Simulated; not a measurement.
Question: Coulomb parameter of the 5f shell of neutral plutonium in the model configuration [Rn] 5f4 7s2 7p2, as a second difference U = [E(n + 0.5) + E(n - 0.5) - 2 E(n)] / (0.5)^2 with all orbitals relaxed. "Bare": the charge of the atom changes with n. "Screened": the 7p shell takes up the change at fixed total charge, which measures U(5f,5f) + U(7p,7p) - 2 U(5f,7p). Calculated with a radial shooting solver on a logarithmic mesh with Libxc functionals: Dirac Kohn-Sham, PBE, spin-unpolarised, spherical densities, point nucleus; open shells are shared between the two j in proportion to 2j + 1. Estimate both.

Answer: U(bare) = 11.299 eV, U(screened by 7p) = 5.607 eV, against the Slater integral F0(5f,5f) = 19.520 eV with frozen orbitals. The step up makes a negative ion, whose loosely bound charge lowers the bare value.

Time and hardware: 5 timed runs behind this needed 0.24 to 0.25 s of wall time each (median 0.24 s), on one thread (processor not recorded).
